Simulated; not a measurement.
`O[C@@H](F)[Si@H](O)F` + H₂O → `O[SiH](O)F` + `OCF`  (formal hydrolysis of the Si–C bond)

Gas-phase electronic energies from the program, PBE0-D4/def2-TZVP geometries. CCSD(T)/CBS is the MP2 limit (def2-TZVPP, def2-QZVPP) plus CCSD(T) − MP2 in def2-TZVPP, frozen cores. This one scheme is used for every species. DFT in def2-TZVPP. HSE06 is defined as in plane-wave codes. Each species was taken in one conformer, which may not be the lowest.

`O[C@@H](F)[Si@H](O)F`:

```xyz
10

O     0.476   -1.200   -1.213
C    -0.115    0.037   -1.036
F    -1.367    0.067   -1.650
Si   -0.327    0.447    0.809
O     1.096    0.850    1.484
F    -0.874   -0.933    1.414
H     0.015   -1.848   -0.667
H     0.513    0.754   -1.574
H    -1.283    1.522    1.120
H     1.866    0.304    1.313
```

H₂O:

Z-matrix (Å, degrees):
```
O
H 1 0.960
H 1 0.960 2 105.1
```

`O[SiH](O)F`:

Cartesian coordinates in Å:
```
O -0.585 0.305 -1.189
Si 0.152 -0.338 0.115
O 1.049 0.809 0.822
F -0.982 -0.888 1.092
H -1.375 -0.120 -1.525
H 1.041 -1.467 -0.189
H 0.699 1.700 0.873
```

`OCF`:

Z-matrix (Å, degrees):
```
C
F 1 1.381
O 1 1.370 2 111.1
H 1 1.091 2 107.8 3 -117.4
H 1 1.096 2 106.3 3 123.2
H 3 0.962 1 109.3 2 70.7
```

```csv
level,ΔE (kJ/mol),difference from CCSD(T)/CBS
B97M-V,-151.3,-6.0
PBE0-D4,-139.8,5.5
HSE06-D4,-139.9,5.4
CAM-B3LYP-D4,-149.2,-3.9
ωB97X-V,-144.1,1.2
PBE-QIDH,-151.1,-5.8
revPBE,-135.2,10.1
r2SCAN,-146.5,-1.2
PBE0,-143.6,1.7
BHLYP,-160.9,-15.6
CAM-B3LYP,-153.2,-7.9
LC-ωPBE,-145.5,-0.2
RPA@PBE/def2-TZVPP,-144.1,1.2
MP2/def2-TZVPP,-152.0,-6.7
MP2/def2-QZVPP,-150.4,-5.1
MP2/CBS(def2),-148.7,-3.4
CCSD(T)/CBS,-145.3,0
```

Largest T1 diagnostic among the species: 0.012.

The D4 term adds +6.7 kJ/mol with B3LYP and +3.8 kJ/mol with PBE0; it sums over pairs of atoms, weighted by their polarisabilities, and B3LYP, whose exchange is more repulsive, gets the larger term. At CCSD(T), def2-SVP lies +3.3 kJ/mol from the extrapolated value and def2-TZVPP −3.3 kJ/mol. From BLYP to BHLYP (50 % exact exchange), in def2-TZVPP and without D4, ΔE moves by −16.9 kJ/mol.

B3LYP here is the variant with VWN-RPA as its local correlation; programs differ in this.

CCSD(T)/CBS has its own doubt, a few kJ/mol and more with outer-core shells, so smaller differences from it don't rank the levels.

Wall-clock times of runs on species here (3 to 10 atoms): HSE06-D4/def2-TZVPP single point, 1 s on 2 threads; PBE0-D4/def2-TZVPP single point (4 runs), 0.2 to 3 s each on 2 to 4 threads; LC-wPBE/def2-TZVPP single point (2 runs), 1.6 to 1.9 s each on 2 to 4 threads; CCSD(T)/def2-QZVPP single point (2 runs), 1.4 to 5.5 s each on 2 threads, plus one NVIDIA H100 GPU for one of the runs; PBE0-D4/def2-TZVP relaxation (4 runs), 0.8 to 35 s each on 2 to 4 threads; PBE0-D4/def2-TZVP vibrational analysis (4 runs), 0.8 s to 1.9 min each on 2 to 4 threads. The processor was Arm Neoverse V1 (where recorded). Some hosts and some GPUs were shared with other jobs. The program was a development build.
